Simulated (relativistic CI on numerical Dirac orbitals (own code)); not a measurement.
# What each ingredient does to the levels of Rf²³⁺

Base calculation: Dirac-Coulomb-Breit CI, separate exchange-only KLI orbitals for each configuration, model QED (radiative potential, 1s self-energy scaled to tabulated hydrogen-like ionisation energies), unscaled Slater integrals.

Configurations in the expansion (outside the closed core [Xe] 4f14): 5d¹⁰5f6s², 5d¹⁰5f²6s, 5d¹⁰5f6s6p, 5d¹⁰6s²6p, 5d¹⁰5f6s6d, 5d¹⁰6s6p², 5d¹⁰6s²5g, 5d⁹5f²6s², 5d¹⁰5f²6d, 5d¹⁰5f6s6f, 5d¹⁰6s²6d, 5d¹⁰5f²5g, 5d¹⁰5f6p6d, 5d¹⁰5f6s5g, 5d¹⁰5f6s6g, 5d¹⁰5f5g6p, 5d¹⁰6s²7s, 5d⁹5f6s²5g, 5d¹⁰5f6s7s, 5d¹⁰6s²6f, 5d¹⁰6s6p6f, 5d¹⁰6s6d², 5d¹⁰5f³, 5d⁹5f⁴, 5d¹⁰5f6p², 5d¹⁰6p³, 5d¹⁰5g6p², 5d⁹5f²6p², 5d¹⁰5f²6p, 5d⁹5f³6p, 5d¹⁰6s6p6d, 5d¹⁰6p²6d, 5d¹⁰6p6d², 5d¹⁰6s5g6p, 5d¹⁰5g6p6d. Double excitations out of closed p, d and f shells are left out; levels of such configurations are missing from the list, as are those of other unlisted configurations, and high levels can miss mixing partners. Some configurations lack a partner that the ground configuration has and come out too high, among them 5d¹⁰6s²7s, 5d⁹5f6s²5g, 5d¹⁰6s²6f.

Variants: (1) Breit term removed; (2) one mean potential for all configurations. Shifts of the energy above 5d¹⁰5f6s² ²F°5/2, in cm⁻¹, for the lowest level and the first level of each name with at least 55 % of one term (blank where a level changes its place among those of its configuration and J or its character, or is not in the variant):

```
           Level      Base     Δ(1)     Δ(2)
5d¹⁰5f6s² ²F°5/2       0.0      0.0      0.0
5d¹⁰5f6s² ²F°7/2   37712.1  +1211.1    +27.4
 5d¹⁰5f²6s ⁴H7/2   48456.8  +3886.2  +1916.8
 5d¹⁰5f²6s ⁴H9/2   56234.3  +3986.9  +1924.7
 5d¹⁰5f²6s ⁴F3/2   62604.6  +3850.8  +1908.1
 5d¹⁰5f²6s ⁴F5/2   68772.2  +3909.0  +1913.4
5d¹⁰5f²6s ⁴H11/2   85642.6  +5174.0  +1809.3
 5d¹⁰5f²6s ⁴F7/2   91288.8  +4998.7  +1809.0
 5d¹⁰5f²6s ²H9/2   98463.9  +5069.4  +1840.7
 5d¹⁰5f²6s ⁴P1/2  103904.9  +3925.3  +1888.9
5d¹⁰5f²6s ⁴H13/2  106850.4  +5749.5  +1761.5
 5d¹⁰5f²6s ⁴P3/2  118167.3  +4865.3  +1809.0
  5d¹⁰5f³ ⁴I°9/2  134962.4  +7865.7  +6938.4
5d¹⁰5f²6s ²I13/2  138443.7  +5937.2  +1740.3
```

At this charge transitions that keep the count of f electrons are usually good to a few per cent. Terms inside the open d or f shell come out 10 to 20 % too wide with unscaled integrals. Levels that differ in their count of f electrons can be misplaced by several ten thousand cm⁻¹, since the correlation energy of f electrons is missing or only estimated; rates across such gaps can be off by orders of magnitude.

Ionisation energy from one configuration of each of the two ions, the ground ones as tabulated or assumed: base 537.844 eV; Breit term removed 538.363 eV.

LS names give the leading component of a level, which can be under half, so a name can repeat, a term be missing and a line seem to break the LS rules.

Timing: 3 timed runs behind this took 9.5 to 13 s of wall time each, on one thread of Arm Neoverse V1. The hosts were shared with other jobs, which can slow a run.
